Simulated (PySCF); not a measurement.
## `[H]/N=C\C=C(\C)C#C`, C6H7N

Geometry:
| atom | x (Å) | y (Å) | z (Å) |
| --- | --- | --- | --- |
| C1 | -1.575 | 2.119 | -0.089 |
| C2 | -1.049 | 1.039 | -0.041 |
| C3 | -0.488 | -0.256 | 0.014 |
| C4 | -1.477 | -1.379 | 0.071 |
| C5 | 0.844 | -0.452 | 0.014 |
| C6 | 1.821 | 0.616 | -0.040 |
| N7 | 3.080 | 0.503 | -0.046 |
| H8 | -2.017 | 3.070 | -0.130 |
| H9 | -2.111 | -1.273 | 0.952 |
| H10 | -2.126 | -1.348 | -0.804 |
| H11 | -0.972 | -2.341 | 0.108 |
| H12 | 1.230 | -1.464 | 0.057 |
| H13 | 1.425 | 1.627 | -0.082 |
| H14 | 3.415 | -0.461 | -0.006 |

Method: quadratic response CAM-B3LYP/def2-SVPD first hyperpolarisability, Taylor convention, gas phase (PySCF 2.14.0). Geometry: GFN2-xTB.

What is the first hyperpolarisability, and how does it disperse?

In 10⁻³⁰ esu, Taylor convention; the vector part is βᵢ = ⅓ Σⱼ (βᵢⱼⱼ + βⱼᵢⱼ + βⱼⱼᵢ); β∥ is 3/5 of the vector part along the dipole, the dipole points from − to +:
```csv
process,λ (nm),β vector norm,β∥,β HRS,depolarisation ratio
"static β(0;0,0)",∞,0.57,0.34,0.42,2.08
"second harmonic β(−2ω;ω,ω)",1907,0.69,0.40,0.46,2.22
"Pockels β(−ω;ω,0)",1907,0.61,0.36,–,–
"second harmonic β(−2ω;ω,ω)",1064,1.04,0.59,0.59,2.60
"Pockels β(−ω;ω,0)",1064,0.70,0.41,–,–
```

Which lowest excitations, dipole and polarisabilities go with it?

S1 4.40 eV (f = 0.003); S2 5.10 eV (f = 0.480); S3 5.33 eV (f = 0.000); dipole 3.14 D; isotropic α 84.4 au static, 84.8 au at 1907 nm, 85.8 au at 1064 nm, 86.1 au at 953.5 nm, 90.7 au at 532 nm.

A run of the PySCF calculation behind this (14 atoms in its input) needed 26 s on one thread of Arm Neoverse V2, with a peak memory of 0.73 GiB. The host was shared with other jobs.
